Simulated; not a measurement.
Values are calculated unless marked as measured or tabulated.
Species: At I. Configuration: [Xe] 4f14 5d9 6s2 6p5 7s1 (not the ground configuration).

Level of theory: Dirac Kohn-Sham, BLYP, spin-unpolarised, spherical densities, finite nucleus; open shells fill j = l - 1/2 first; Fermi nuclear charge, rms radius 5.5391 fm (a radial shooting solver on a logarithmic mesh with Libxc functionals).

Energy parts (hartree):
| part | energy |
|---|---|
| total | -22919.2326 |
| kinetic | 27022.4115 |
| electron-nucleus | -58253.7580 |
| Hartree | 8728.3135 |
| exchange-correlation | -416.1996 |

Orbitals (lengths in bohr, moments of r in powers of bohr; r(90%) holds 90 % of the orbital's charge):
orbital	occ.	eigenvalue (hartree)	r(90%)	<r>
1s1/2	2	-3516.535	0.0281	0.01529
2s1/2	2	-637.2812	0.100	0.06359
2p1/2	2	-613.2269	0.0872	0.05196
2p3/2	4	-517.6654	0.0995	0.06125
3s1/2	2	-155.7399	0.244	0.1653
3p1/2	2	-144.7641	0.235	0.1559
3p3/2	4	-123.2223	0.259	0.1728
3d3/2	4	-105.2217	0.233	0.1498
3d5/2	6	-100.6908	0.239	0.1548
4s1/2	2	-36.94300	0.521	0.3632
4p1/2	2	-32.11269	0.527	0.3632
4p3/2	4	-26.73112	0.577	0.3983
4d3/2	4	-18.86922	0.595	0.4000
4d5/2	6	-17.86552	0.611	0.4110
4f5/2	6	-7.61851	0.653	0.4147
4f7/2	8	-7.37960	0.662	0.4206
5s1/2	2	-7.16825	1.12	0.7874
5p1/2	2	-5.43336	1.19	0.8314
5p3/2	4	-4.32356	1.31	0.9154
5d3/2	4	-1.83562	1.60	1.085
5d5/2	5	-1.68619	1.66	1.120
6s1/2	2	-0.89856	2.71	1.882
6p1/2	2	-0.48348	3.25	2.214
6p3/2	3	-0.34915	3.73	2.525
7s1/2	1	-0.07332	8.58	5.770

The highest occupied level is 7s1/2 at -1.995 eV. Summed over all electrons, <r^2> = 104.9 bohr^2, which gives a Langevin (diamagnetic) susceptibility term of -83 x 10^-6 cm^3/mol. The electron density at the nucleus is 3.505e+06 e/bohr^3.

Run time: the run behind this took 0.18 s (wall time) on one thread (processor not recorded).
